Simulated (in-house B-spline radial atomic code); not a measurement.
## RPA correlation on PBEsol: neutral bohrium

Configuration [Rn] 5f14 6d5 7s2, highest spin, mean-field start PBEsol. Computed with a B-spline radial code for spherical atoms: all electrons, scalar-relativistic (spin-free one-electron X2C), finite nucleus, each spin shell either full or empty, empty states to l = 9 with an (l + 1/2)⁻⁴ tail; G0W0 by contour deformation at full frequency.

Without the two-electron picture change, the correlation of inner shells comes somewhat too large for so heavy an element.

The highest G0W0 level has too low a weight to be given.

Command:
```bash
python run_gw.py task.json out
```
Settings (radii: box in bohr, nucleus in fm):
```
Z                        107
electrons                107
configuration            [Rn] 5f14 6d5 7s2
hamiltonian              x2c
method                   pbesol
lmax                     9
rms_radius               5.97332
spin_polarised           True
box_radius               40
intervals                71
```

Cost of the run: 17 s on 1 thread of Arm Neoverse V1 (shared host).

Energies (hartree):

```tsv
term	value
mean-field total	-41553.69556
Hartree-Fock functional on these orbitals	-41550.33418
direct second order	-11.965
second-order exchange	2.8926
SOSEX correction	2.6983
```

(1) What is the RPA correlation energy, and what remains with SOSEX?

Results:

(1) RPA gives -10.369 hartree (-2.64 eV per electron); RPA + SOSEX gives -7.6709, and the second-order doubles -9.0722 hartree (no singles). SOSEX takes back 26 % of the RPA value.
